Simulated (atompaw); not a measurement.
# cobalt PAW (atompaw): all-electron and pseudo phase curves

- Element: Co
- Generator: atompaw 4.2.0.5
- Type: PAW
- Functional: PBE
- Relativity: scalar-relativistic
- Frozen core: [Ne]
- Valence charge: 17
- Reference configuration: 3s2 3p6 3d7 4s2 4p0
- Partial waves: 3s (bound): rc 1.25 bohr; 4s (bound): rc 1.45 bohr; 3p (bound): rc 1.15 bohr; 4p (bound, empty): rc 1.45 bohr; 3d (bound): rc 1.40 bohr; 3d channel at 0.45 Ry: rc 1.45 bohr
- Local potential: bessel scheme, radius 1.45 bohr
- Core correction: smooth core density matched at 1.35 bohr
- Augmentation charge: sinc compensation charge, radius 1.22 bohr; PAW radius 1.45 bohr; waves and projectors: custom polynom2 7 10 vanderbiltortho

The phase is arctan(r·u′/u) with u = r·R(r), unwrapped; energies in Ry, scanned from -10 to 5 Ry. A pole is an energy at which the radial function vanishes at the test radius. The pseudo phase is shifted by a multiple of π to meet the all-electron one at the reference energy, and phase errors are pseudo minus all-electron; the curves can meet again beyond the range given. Levels narrower than the energy grid can be missing from the lists of poles.

```
channel  radius (bohr)  reference energy (Ry)  poles, all-electron  poles, pseudo  unbroken range about the reference energy with phases within 0.05 rad  phase error 1 Ry above the reference energy (rad)
      s           1.45                  -0.40                -6.90          -6.90                                                        the whole range                                             -0.000
      p           1.45                  -0.09                -3.98          -3.98                                                              below 3.7                                             +0.001
      d           1.45                  -0.60                 0.70           0.70                                                              below 4.7                                             -0.000
```

Phases in the d channel:

```csv
E (Ry),all-electron,pseudo
-10.00,1.352,1.364
-9.76,1.350,1.361
-9.52,1.347,1.358
-9.28,1.344,1.355
-9.04,1.341,1.351
-8.80,1.337,1.348
-8.56,1.334,1.344
-8.32,1.330,1.340
-8.08,1.326,1.336
-7.84,1.322,1.332
-7.60,1.318,1.328
-7.36,1.314,1.323
-7.12,1.309,1.318
-6.88,1.304,1.313
-6.64,1.298,1.307
-6.40,1.293,1.301
-6.16,1.287,1.295
-5.92,1.280,1.288
-5.68,1.273,1.281
-5.44,1.265,1.273
-5.20,1.257,1.264
-4.96,1.248,1.255
-4.72,1.237,1.244
-4.48,1.226,1.232
-4.24,1.213,1.220
-4.00,1.199,1.205
-3.76,1.183,1.188
-3.52,1.163,1.169
-3.28,1.141,1.146
-3.04,1.115,1.119
-2.80,1.082,1.086
-2.56,1.041,1.045
-2.32,0.988,0.992
-2.08,0.917,0.921
-1.84,0.817,0.820
-1.60,0.667,0.670
-1.36,0.431,0.433
-1.12,0.063,0.064
-0.88,-0.409,-0.409
-0.64,-0.826,-0.826
-0.40,-1.104,-1.104
-0.16,-1.281,-1.281
0.08,-1.397,-1.397
0.32,-1.480,-1.480
0.56,-1.541,-1.541
0.80,-1.589,-1.589
1.04,-1.628,-1.628
1.28,-1.661,-1.661
1.52,-1.691,-1.690
1.76,-1.717,-1.716
2.00,-1.741,-1.740
2.24,-1.764,-1.762
2.48,-1.787,-1.783
2.72,-1.809,-1.803
2.96,-1.831,-1.823
3.20,-1.853,-1.843
3.44,-1.877,-1.864
3.68,-1.902,-1.885
3.92,-1.928,-1.906
4.16,-1.956,-1.928
4.40,-1.988,-1.951
4.64,-2.022,-1.976
4.88,-2.061,-2.002
```

Cost: the atompaw run behind this took 7 s (wall time) on one thread (processor not recorded).
